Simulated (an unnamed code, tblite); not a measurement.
Forces on mer-Cr(maa)3 (C15H21CrO9) at its PBE-D4/def2-SVP geometry. The state is a quartet with charge 0.

The xTB rows come from tblite. Single mean-field runs in def2-TZVP are fitted with def2-universal-jkfit.

GFN1-xTB (tblite), largest force 1.70 eV/Å:

```xyz
46
positions Å, forces eV/Å
C     1.774   -2.103    0.696   -0.213    0.890   -0.231
C     3.165   -2.615    0.992    0.532   -0.085    0.092
C     0.677   -2.972    0.786    0.198    0.202   -0.033
C    -0.654   -2.555    0.519   -0.458    0.501   -0.206
C    -2.940   -3.129    0.377   -0.237    0.012   -0.039
C     1.837    2.189   -1.287   -0.491   -0.422    0.739
C     2.653    3.445   -1.097    0.279    0.443    0.152
C     1.793    1.564   -2.540   -0.007    0.101    0.251
C     1.049    0.380   -2.780   -0.477   -0.548    0.219
C     0.367   -1.281   -4.314   -0.111   -0.186   -0.099
C    -2.258    1.844    0.308    0.664   -0.501   -0.468
C    -3.421    2.543   -0.358   -0.388    0.208   -0.323
C    -2.124    1.885    1.703    0.014   -0.013   -0.274
C    -1.053    1.255    2.388    0.632   -0.383    0.002
C     0.008    0.785    4.445    0.148   -0.073    0.157
Cr    0.127    0.199   -0.043    0.092    0.142   -0.018
O     1.717   -0.857    0.374   -0.377   -1.590    0.313
O    -1.591   -3.520    0.641    0.079    0.439   -0.092
O    -1.040   -1.395    0.182    0.698   -1.101    0.423
O     1.226    1.782   -0.227    0.544    0.129   -1.600
O     1.109   -0.089   -4.044   -0.153   -0.057    0.407
O     0.349   -0.267   -1.944    0.869    0.903   -0.592
O    -1.456    1.243   -0.502   -0.723    0.645    1.368
O    -1.063    1.404    3.729    0.204   -0.184   -0.342
O    -0.108    0.579    1.878   -1.161    0.710    0.188
H     3.816   -2.434    0.113   -0.403   -0.114    0.424
H     3.597   -2.033    1.832   -0.299   -0.307   -0.418
H     3.180   -3.691    1.246   -0.048    0.552   -0.138
H     0.828   -4.021    1.067   -0.072    0.505   -0.137
H    -3.551   -4.039    0.516    0.206    0.436   -0.076
H    -3.052   -2.746   -0.658    0.129   -0.223    0.416
H    -3.271   -2.333    1.074    0.211   -0.377   -0.229
H     2.005    4.246   -0.687    0.292   -0.447   -0.257
H     3.444    3.257   -0.342   -0.421    0.034   -0.426
H     3.122    3.794   -2.036   -0.258   -0.203    0.461
H     2.346    1.990   -3.386   -0.266   -0.203    0.402
H     0.536   -1.505   -5.383   -0.113    0.038    0.470
H    -0.715   -1.132   -4.119    0.480    0.032   -0.097
H     0.719   -2.123   -3.685   -0.065    0.407   -0.265
H    -3.034    3.259   -1.112   -0.152   -0.363    0.443
H    -4.028    1.797   -0.911    0.343    0.350    0.348
H    -4.066    3.079    0.361    0.357   -0.285   -0.339
H    -2.856    2.431    2.310    0.350   -0.265   -0.291
H    -0.162    1.028    5.510    0.134   -0.144   -0.446
H     0.991    1.176    4.113   -0.467   -0.082    0.116
H     0.006   -0.315    4.297   -0.097    0.477    0.046
```

GFN2-xTB (tblite), largest force 1.39 eV/Å:

```
C -0.195 0.719 -0.191
C 0.549 -0.195 0.124
C -0.007 0.183 -0.056
C 0.115 0.598 -0.151
C -0.172 0.007 -0.033
C -0.400 -0.343 0.583
C 0.342 0.494 0.065
C -0.090 -0.063 0.144
C -0.259 -0.100 0.557
C -0.083 -0.132 -0.070
C 0.554 -0.404 -0.366
C -0.468 0.262 -0.261
C 0.129 -0.079 -0.111
C 0.319 -0.231 -0.481
C 0.113 -0.049 0.113
Cr 0.029 0.048 0.003
O -0.183 -1.307 0.326
O -0.342 0.108 -0.059
O 0.386 -0.968 0.289
O 0.568 0.208 -1.251
O -0.172 -0.303 -0.081
O 0.610 0.614 -0.661
O -0.717 0.536 1.040
O 0.256 -0.164 0.198
O -0.836 0.584 0.349
H -0.394 -0.131 0.479
H -0.281 -0.347 -0.459
H -0.056 0.632 -0.159
H -0.107 0.627 -0.172
H 0.333 0.446 -0.062
H 0.127 -0.202 0.475
H 0.217 -0.380 -0.285
H 0.348 -0.457 -0.267
H -0.443 0.078 -0.458
H -0.297 -0.235 0.531
H -0.338 -0.266 0.493
H -0.067 0.135 0.536
H 0.526 0.004 -0.078
H -0.110 0.433 -0.269
H -0.202 -0.385 0.461
H 0.342 0.410 0.353
H 0.411 -0.328 -0.390
H 0.445 -0.332 -0.350
H 0.061 -0.109 -0.544
H -0.500 -0.135 0.111
H -0.060 0.516 0.035
```

PBE-D4/def2-TZVP (unnamed code), largest force 0.56 eV/Å:

```
C -0.175 -0.229 0.041
C 0.179 -0.007 0.023
C 0.019 -0.010 0.002
C 0.264 0.141 -0.012
C -0.501 0.213 -0.115
C 0.038 -0.073 -0.277
C 0.082 0.144 0.070
C 0.013 0.018 -0.002
C 0.038 0.173 0.242
C -0.305 -0.459 -0.041
C -0.040 0.047 0.284
C -0.114 0.063 -0.123
C -0.015 0.018 -0.008
C -0.066 0.021 -0.288
C 0.438 -0.260 0.217
Cr -0.021 -0.022 0.009
O 0.122 -0.113 0.062
O 0.132 -0.198 0.066
O -0.018 -0.178 0.029
O 0.128 0.131 -0.043
O 0.146 0.164 -0.114
O 0.064 0.039 -0.176
O -0.156 0.077 -0.010
O -0.203 0.136 0.039
O -0.093 0.090 0.140
H -0.175 -0.065 0.217
H -0.123 -0.159 -0.205
H -0.026 0.283 -0.070
H -0.016 0.303 -0.076
H 0.205 0.240 -0.028
H 0.049 -0.130 0.276
H 0.103 -0.237 -0.168
H 0.159 -0.202 -0.126
H -0.196 0.038 -0.206
H -0.132 -0.108 0.238
H -0.147 -0.102 0.256
H -0.023 0.094 0.300
H 0.303 -0.012 -0.067
H -0.069 0.240 -0.183
H -0.096 -0.169 0.209
H 0.151 0.186 0.158
H 0.182 -0.148 -0.173
H 0.194 -0.150 -0.195
H 0.015 -0.051 -0.312
H -0.285 -0.079 0.092
H -0.029 0.302 0.047
```

Wall time with 46 atoms in the input: PBE-D4/def2-TZVP single point in the unnamed code, 9.5 s on one NVIDIA H100 GPU, with 2 threads of AMD EPYC 7R13. Each time covers all that its run computed. The hosts and some GPUs were shared, and the unnamed code was a development build.
